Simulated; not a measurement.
Input for the program:
Input:
```yaml
crystal:
  periodic: [false, false, false]
  atoms:
    - {symbol: C, position_ang: [-0.45270886, 0.35757152, -0.08821317]}
    - {symbol: N, position_ang: [0.58114433, -0.25990983, 0.07503626]}
    - {symbol: H, position_ang: [-1.35175721, -0.32606026, 0.00402514]}
basis:
  gaussian:
    orbitals: 6-31G*
hamiltonian:
  xc: {name: wB97M-V}
magnetization: {spin_polarized: true, initial_magnetization: 2}
accuracy: high
```

Question: What does this run give for the number of basis functions, total energy, <S^2>?

Answer: 
| Quantity | Value |
|---|---|
| number of basis functions | 32 |
| total energy | -93.2048 Eh |
| <S^2> | 2.002 |
